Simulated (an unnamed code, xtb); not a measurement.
One start relaxed at several levels (xtb for GFN2-xTB, else the unnamed code in def2-TZVP; correlated levels with the program's default frozen cores; the unnamed code runs unrestricted): [PH3]+, start shape: trigonal planar.

```xyz
4

P      0.0000     0.0000     0.0000
H     -0.0757     1.0547    -0.9681
H     -1.1411    -0.3134     0.8092
H      1.2167    -0.7412     0.1589
```
Charge +1, spin multiplicity 2.

The start has about D3h symmetry, which a relaxation tends to keep; saddle points are then followed down their imaginary modes, and whether a run stops on one can hang on numerical noise. Bonds are judged by distance (1.2 times the sum of covalent radii, 1.32 for bridging hydrogen, 1.5 where pieces are held stiffly; atoms across a flat four-ring of two O, N, S or halogen bridges, and doubly bridged s-block atoms, are not joined).

The multiplicity alone is fixed; the levels may sit in different spatial states.

```tsv
level	first stationary point	lowering from it (kcal/mol)	final structure	point group	P–H bonds (Å)	lowest mode (cm⁻¹)	rough cost (core-s, shared machine)
GFN2-xTB	first-order saddle, 527i cm⁻¹	1.7	same bonds, pyramidal, angles summing to 342°	C3v	1.387	630	-
HF	first-order saddle, 848i cm⁻¹	5.1	same bonds, pyramidal, angles summing to 338°	C3v	1.388	888	9
r2SCAN	first-order saddle, 569i cm⁻¹	2.2	same bonds, pyramidal, angles summing to 341°	C3v	1.403	690	30
MP2	first-order saddle, 693i cm⁻¹	3.4	same bonds, pyramidal, angles summing to 339°	C3v	1.395	780	20
CCSD(T)	___	___	___	C3v	___	___	100
```

Question: Estimate the withheld CCSD(T) entries.

Answer: 
- CCSD(T), first stationary point: first-order saddle, 662i cm⁻¹
- CCSD(T), lowering from it (kcal/mol): 3.1
- CCSD(T), final structure: same bonds, pyramidal, angles summing to 340°
- CCSD(T), P–H bonds (Å): 1.400
- CCSD(T), lowest mode (cm⁻¹): 750

GFN2-xTB: This xTB method has no spin polarisation; the multiplicity only sets the occupations.
HF, r2SCAN: At the end point <S²> = 0.76.
MP2, CCSD(T): At the end point <S²> of the reference = 0.76.
